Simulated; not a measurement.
Consider the redistribution: `[F][GeH]([F])[Cl]` + `C=N[SiH2]F` → `C=[N][GeH]([F])[Cl]` + `F[SiH2]F`.

Computed with an electronic-structure code on PBE0-D4/def2-TZVP structures; ΔE is electronic, products minus reactants. CCSD(T)/CBS is the MP2 limit (def2-TZVPP, def2-QZVPP) plus CCSD(T) − MP2 in def2-TZVPP, frozen cores. This one scheme is used for every species. Functionals use def2-TZVPP. HSE06 is defined as in plane-wave codes. For Ge outer-core shells are correlated without core-valence functions, which leaves a few kJ/mol of doubt a bond. Scalar relativity is left out up to krypton. Each species was taken in one conformer, which may not be the lowest.

(1) Is it downhill or uphill in electronic energy at CCSD(T)/CBS, and by how much? (An estimate is asked.)

(2) What do these levels give: revPBE-D4, HSE06-D4, CAM-B3LYP-D4, ωB97X-V, ωB97M-V, PBE-QIDH, r2SCAN, HSE06, LC-ωPBE, SCS-MP2/def2-TZVPP, MP2/def2-QZVPP, SCS-MP2/def2-QZVPP? (Best estimate.)

Largest T1 diagnostic among the species: 0.013.

Answers

(1) Computed: Downhill: ΔE = -13.2 kcal/mol.

(2) The program gave: revPBE-D4 -10.3, HSE06-D4 -10.9, CAM-B3LYP-D4 -11.1, ωB97X-V -10.8, ωB97M-V -11.1, PBE-QIDH -11.8, r2SCAN -10.8, HSE06 -10.6, LC-ωPBE -10.2, SCS-MP2/def2-TZVPP -12.6, MP2/def2-QZVPP -13.4, SCS-MP2/def2-QZVPP -12.8 kcal/mol.

In def2-TZVPP, CCSD(T) changes the Hartree–Fock value by −1.6 kcal/mol (the triples alone add −0.2 kcal/mol) and MP2 changes it by −2.1 kcal/mol. From BLYP to BHLYP (50 % exact exchange), in def2-TZVPP and without D4, ΔE moves by −0.9 kcal/mol.

Wall-clock times of runs on species here (5 to 8 atoms): revPBE-D4/def2-TZVPP single point (4 runs), 0.45 to 1.9 s each; B3LYP-D4/def2-TZVPP single point (4 runs), 0.75 to 4 s each; wB97M-V/def2-TZVPP single point (4 runs), 2 to 11 s each; PBE0-D4/def2-TZVP vibrational analysis (4 runs), 4.1 to 81 s each. They ran on 2 to 4 threads of Arm Neoverse V2 or Intel Xeon 6975P-C (where recorded). Some hosts were shared with other jobs. The program was a development build.
